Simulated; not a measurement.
Ionisation ladder of promethium, from Pm I to Pm XXII. Each ion is in the ground configuration listed by NIST, and IE = E(next ion) - E(this ion). Method: Dirac Kohn-Sham, exchange-only PBE, spin-unpolarised, spherical densities, finite nucleus; open shells fill j = l - 1/2 first; Fermi nuclear charge, rms radius 4.962 fm; computed with a radial shooting solver on a logarithmic mesh with Libxc functionals.

\begin{tabular}{lrrrrrrr}
species & configuration & E (hartree) & IE, Delta-SCF (eV) & <r> HOMO (bohr) & IE, NIST (eV) & kind & error (eV) \\ \hline
Pm I & [Xe] 4f5 6s2 & -10023.2063 & 5.319 & 1.08 & 5.582 & exp. & -0.262 \\
Pm II & [Xe] 4f5 6s1 & -10023.0109 & 10.590 & 1.06 & 10.94 & semi-emp. & -0.348 \\
Pm III & [Xe] 4f5 & -10022.6217 & 21.990 & 1.04 & 22.4 & semi-emp. & -0.450 \\
Pm IV & [Xe] 4f4 & -10021.8136 & 39.801 & 0.938 & 41.2 & semi-emp. & -1.369 \\
Pm V & [Xe] 4f3 & -10020.3509 & 67.981 & 0.871 & - &  & - \\
Pm VI & [Kr] 4d10 4f3 5s2 5p5 & -10017.8527 & 81.984 & 0.855 & 85 & theory & -3.016 \\
Pm VII & [Kr] 4d10 4f3 5s2 5p4 & -10014.8398 & 96.461 & 0.840 & 101 & theory & -4.539 \\
Pm VIII & [Kr] 4d10 4f3 5s2 5p3 & -10011.2949 & 111.37 & 0.825 & 116 & theory & -4.6 \\
Pm IX & [Kr] 4d10 4f3 5s2 5p2 & -10007.2022 & 131.99 & 0.812 & 138 & theory & -6.0 \\
Pm X & [Kr] 4d10 4f3 5s2 5p1 & -10002.3515 & 148.24 & 0.798 & 155 & theory & -6.8 \\
Pm XI & [Kr] 4d10 4f3 5s2 & -9996.9038 & 166.89 & 0.785 & 174 & theory & -7.1 \\
Pm XII & [Kr] 4d10 4f2 5s2 & -9990.7707 & 194.69 & 0.754 & 202 & theory & -7.3 \\
Pm XIII & [Kr] 4d10 4f1 5s2 & -9983.6159 & 224.01 & 0.726 & 229 & theory & -5.0 \\
Pm XIV & [Kr] 4d10 5s2 & -9975.3837 & 251.63 & 1.18 & 248 & theory & +3.6 \\
Pm XV & [Kr] 4d10 5s1 & -9966.1365 & 271.14 & 1.16 & 269 & theory & +2.1 \\
Pm XVI & [Kr] 4d10 & -9956.1722 & 429.19 & 0.646 & 430 & theory & -0.8 \\
Pm XVII & [Kr] 4d9 & -9940.3998 & 463.35 & 0.637 & 462 & theory & +1.4 \\
Pm XVIII & [Kr] 4d8 & -9923.3719 & 498.20 & 0.629 & 497 & theory & +1.2 \\
Pm XIX & [Kr] 4d7 & -9905.0635 & 533.71 & 0.621 & 534 & theory & -0.3 \\
Pm XX & [Kr] 4d6 & -9885.4499 & 569.88 & 0.613 & 569 & theory & +0.9 \\
Pm XXI & [Kr] 4d5 & -9864.5072 & 606.69 & 0.606 & 609 & theory & -2.3 \\
Pm XXII & [Kr] 4d4 & -9842.2118 & 650.33 & 0.593 & 651 & theory & -0.7 \\
\end{tabular}

Reference values: NIST Atomic Spectra Database (exp. = measured, semi-emp. = semi-empirical, theory = theoretical value adopted there). Errors are taken from the NIST values before rounding. The ionisation energy per charge of the ion left behind rises most, in proportion, at Pm XVI ([Kr] 4d10), from 18.076 to 26.824 eV. Against the entries that are not theoretical the mean signed error is -3.3 % and the largest -4.7 %. Spin polarisation and multiplet splitting are left out, so open shells lie too high by an amount that depends on their filling.

Beside tabulated values, note that spin-unpolarised runs miss the spin-polarisation part of the exchange energy of open shells. No tabulated value is given for the 4+ ions of Nd, Pm and Eu to Yb, where it belongs to another shell than the one emptied here.

Cost: 23 timed runs behind this took 0.1 to 3.7 s of wall time each (median 0.13 s), on one thread (processor not recorded).
